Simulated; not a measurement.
One change: `CB(F)[SiH3]` becomes `CNB(C)[SiH3]`.

PBE0-D4/def2-TZVP geometries, multiplicity 1. Each molecule was computed in one conformer, which needn't be the lowest.

```tsv
property	`CB(F)[SiH3]`
HOMO energy (PBE/def2-TZVPP) / eV	-6.65
HOMO–LUMO gap (PBE0/def2-TZVPP) / eV	6.73
HOMO energy (PBE0/def2-TZVPP) / eV	-7.95
HOMO–LUMO gap (B3LYP/def2-TZVPP) / eV	6.34
LUMO energy (PBE/def2-TZVPP) / eV	-2.19
size of the dipole moment (ωB97M-V/def2-TZVPP) / D	1.33
```

(1) What does the change do to each property? (Best estimate.)

## Answers

(1) Computed: 
| property | `CNB(C)[SiH3]` | shift |
| --- | --- | --- |
| HOMO energy (PBE/def2-TZVPP) / eV | -6.33 | 0.32 |
| HOMO–LUMO gap (PBE0/def2-TZVPP) / eV | 7.45 | 0.72 |
| HOMO energy (PBE0/def2-TZVPP) / eV | -7.54 | 0.41 |
| HOMO–LUMO gap (B3LYP/def2-TZVPP) / eV | 7.08 | 0.74 |
| LUMO energy (PBE/def2-TZVPP) / eV | -1.00 | 1.19 |
| size of the dipole moment (ωB97M-V/def2-TZVPP) / D | 2.56 | 1.23 |

With PBE0 the HOMO rises by 0.41 eV and the LUMO rises by 1.14 eV, so the gap widens by about 0.73 eV. PBE moves the HOMO by 0.32 eV and ωB97M-V by 0.44 eV. Dipoles are sizes alone; their direction can turn.

B3LYP here is the variant with VWN-RPA as its local correlation; programs differ in this.

Positive LUMOs are unbound, so they and the gaps depend on the basis.

Wall times of runs on species here (10 to 15 atoms): PBE0-D4/def2-TZVPP single point (2 runs), 3.4 to 4.2 s each; B97M-V/def2-TZVPP single point (2 runs), 12 to 13 s each; wB97M-V/def2-TZVPP single point (2 runs), 16 s each; PBE0-D4/def2-TZVP relaxation (2 runs), 25 to 29 s each; PBE0-D4/def2-TZVP vibrational analysis (2 runs), 2.4 to 4.3 min each. They ran on 2 to 4 threads (processor not recorded). The program was a development build.
